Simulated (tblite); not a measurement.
Species: C₈H₁₄Si.
SMILES with atom numbers: `[CH2:1]=[C:2]1[CH2:3][SiH:4]([CH:5]2[CH2:6][CH2:7][CH2:8]2)[CH2:9]1` (hydrogens: H10, H11 on C1; H12, H13 on C3; H14 on Si4; H15 on C5; H16, H17 on C6; H18, H19 on C7; H20, H21 on C8; H22, H23 on C9)

Computed with GFN2-xTB (tblite), gas phase: L-BFGS steps from a force-field or distance-geometry start until the largest atomic force falls under 0.01 eV/Å.

Geometry at step 5:
```
atom  x, y, z in Å
C1      3.1588    0.8287   -0.3070
C2      2.2666   -0.0631    0.0768
C3      1.3920   -0.9643   -0.7728
Si4     0.2622   -1.2699    0.7264
C5     -1.3257   -0.2489    0.6910
C6     -1.3266    1.2121    0.1945
C7     -2.7072    0.9489   -0.4126
C8     -2.3818   -0.5463   -0.3869
C9      1.7489   -0.3515    1.4723
H10     3.6951    1.4498    0.3896
H11     3.4242    0.9812   -1.3393
H12     0.9567   -0.5184   -1.6668
H13     1.9244   -1.8523   -1.0962
H14     0.0901   -2.6683    1.1170
H15    -1.8039   -0.2776    1.6658
H16    -1.2351    2.0043    0.9382
H17    -0.5856    1.3762   -0.5797
H18    -2.9428    1.4010   -1.3733
H19    -3.4942    1.1834    0.2967
H20    -3.1753   -1.2511   -0.1396
H21    -1.9155   -0.8556   -1.3159
H22     2.4176   -1.0017    2.0230
H23     1.5524    0.5103    2.1055
```

**Question.** Give the atomic forces at this geometry.

**Answer.** 
```csv
atom,Fx (eV/Å),Fy (eV/Å),Fz (eV/Å)
C1,0.016,-0.051,0.007
C2,-0.169,0.120,-0.007
C3,-0.018,0.043,-0.120
Si4,-0.137,-0.111,-0.034
C5,-0.046,-0.007,0.010
C6,0.029,0.033,0.044
C7,-0.046,-0.029,0.019
C8,-0.058,-0.048,0.011
C9,0.000,0.092,0.041
H10,-0.029,-0.012,0.140
H11,-0.074,-0.083,-0.093
H12,0.203,0.157,0.027
H13,0.163,-0.080,-0.058
H14,-0.132,-0.077,0.049
H15,-0.102,-0.039,0.193
H16,-0.067,-0.098,0.002
H17,0.149,0.025,-0.075
H18,0.054,0.009,-0.041
H19,-0.142,0.084,0.042
H20,-0.006,0.092,0.041
H21,0.041,-0.101,-0.130
H22,0.204,-0.076,0.060
H23,0.166,0.157,-0.127
```

The largest, 0.26 eV/Å, acts on H23 (H12 within 3 % of it); the rms over all components is 0.091 eV/Å. The forces sum to zero within rounding, as they must for an isolated molecule in no field.

**Question.** Give the force on H23 in Eh/bohr and in nN.

**Answer.** 0.261 eV/Å ÷ 51.422 = 0.00508 Eh/bohr, and 0.261 eV/Å × 1.602 = 0.42 nN.

**Question.** How far is this geometry from the end of the optimisation?

**Answer.** 0.085 eV above it, and 0.296 Å rms away after alignment. The bonds farthest from their final lengths, with half the difference of the two atoms' forces along the bond (positive lengthens):

```json
{"bond": "Si4–C9", "now (Å)": "1.900", "final (Å)": "1.916", "force along bond (eV/Å)": "+0.12"}
{"bond": "C3–Si4", "now (Å)": "1.902", "final (Å)": "1.918", "force along bond (eV/Å)": "+0.08"}
{"bond": "Si4–C5", "now (Å)": "1.888", "final (Å)": "1.896", "force along bond (eV/Å)": "-0.01"}
{"bond": "C9–H22", "now (Å)": "1.083", "final (Å)": "1.089", "force along bond (eV/Å)": "+0.12"}
{"bond": "Si4–H14", "now (Å)": "1.462", "final (Å)": "1.468", "force along bond (eV/Å)": "-0.01"}
{"bond": "C5–C8", "now (Å)": "1.538", "final (Å)": "1.543", "force along bond (eV/Å)": "+0.01"}
```

The angle farthest from its final value is Si4–C5–C6, 121.2° against 116.7°.

Of the 2 listed bonds off by 0.010 Å or more, this force points towards the final length in 2.

The cost below is that of the whole relaxation. On Intel Xeon 6975P-C, one thread, shared host with 192 logical CPUs at a one-minute load of 42, this took 0.6 s of wall time.
